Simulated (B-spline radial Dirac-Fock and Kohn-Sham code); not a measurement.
**Magnetic form factor of the 5f shell of Cf¹⁵⁺**

System: Cf¹⁵⁺ in the configuration [Xe] 4f14 5d10 5f3 6s2.

Input of the calculation (task.json; shells as n, l, electrons):

```json
{"items": [{
  "Z": 98,
  "q": 15,
  "cfg": [[1, 0, 2], [2, 0, 2], [2, 1, 6], [3, 0, 2], [3, 1, 6], [3, 2, 10], [4, 0, 2], [4, 1, 6], [4, 2, 10], [4, 3, 14], [5, 0, 2], [5, 1, 6], [5, 2, 10], [5, 3, 3], [6, 0, 2]],
  "A": 251,
  "rrms": 5.8435,
  "do": ["scatter"],
  "s": [0.0, 0.09, 0.11, 0.13, 0.16, 0.18, 0.22, 0.26, 0.31, 0.36, 0.43, 0.51, 0.6, 0.72, 0.85, 1.0, 1.19, 1.41, 1.67, 1.98, 2.34, 2.77, 3.28],
  "pz": [0, 0.1, 0.14, 0.21, 0.3, 0.44, 0.63, 0.91, 1.3, 1.9, 2.8, 4.0, 5.8, 8.4, 12.0, 17.0, 25.0, 37.0, 53.0, 76.0, 110.0],
  "hv_scatter": [1000, 2000, 5000, 17479.3, 20000, 50000, 200000, 500000]
}]}
```

Command: `python xray_run.py task.json out`

Method: configuration-average Dirac-Fock orbitals. Computed with a radial atomic solver. ⟨j_K⟩ is the integral of the 5f radial density with the spherical Bessel function j_K(4πsr), s = sin θ/λ.

Hund's rules give S = 3/2, L = 6, J = 9/2 for 5f3, so g = 0.727, and the dipole approximation is F = ⟨j0⟩ + C₂⟨j2⟩ with C₂ = (2 − g)/g = 1.750.

| s (Å⁻¹) | ⟨j0⟩ | ⟨j2⟩ | ⟨j4⟩ | ⟨j6⟩ | F (dipole) |
| --- | --- | --- | --- | --- | --- |
| 0 | 1.0000 | 0.0000 | 0.0000 | 0.0000 | 1.0000 |
| 0.09 | 0.9481 | 0.0205 | 0.0002 | 0.0000 | 0.9841 |
| 0.11 | 0.9234 | 0.0302 | 0.0003 | 0.0000 | 0.9762 |
| 0.13 | 0.8945 | 0.0413 | 0.0007 | 0.0000 | 0.9668 |
| 0.16 | 0.8442 | 0.0603 | 0.0015 | 0.0000 | 0.9497 |
| 0.18 | 0.8066 | 0.0742 | 0.0023 | 0.0000 | 0.9364 |
| 0.22 | 0.7241 | 0.1036 | 0.0049 | 0.0001 | 0.9053 |
| 0.26 | 0.6349 | 0.1335 | 0.0088 | 0.0003 | 0.8686 |
| 0.31 | 0.5201 | 0.1687 | 0.0161 | 0.0009 | 0.8153 |
| 0.36 | 0.4081 | 0.1983 | 0.0260 | 0.0020 | 0.7551 |
| 0.43 | 0.2666 | 0.2261 | 0.0435 | 0.0047 | 0.6623 |
| 0.51 | 0.1379 | 0.2357 | 0.0667 | 0.0103 | 0.5503 |
| 0.6 | 0.0407 | 0.2205 | 0.0922 | 0.0198 | 0.4267 |
| 0.72 | -0.0198 | 0.1722 | 0.1170 | 0.0366 | 0.2816 |
| 0.85 | -0.0268 | 0.1089 | 0.1254 | 0.0560 | 0.1637 |
| 1 | -0.0038 | 0.0480 | 0.1131 | 0.0730 | 0.0803 |
| 1.19 | 0.0265 | 0.0052 | 0.0794 | 0.0799 | 0.0356 |
| 1.41 | 0.0399 | -0.0066 | 0.0398 | 0.0695 | 0.0283 |

Radial moments of the shell: ⟨r²⟩ = 0.8906, ⟨r⁴⟩ = 1.201, ⟨r⁶⟩ = 2.264 in powers of bohr.
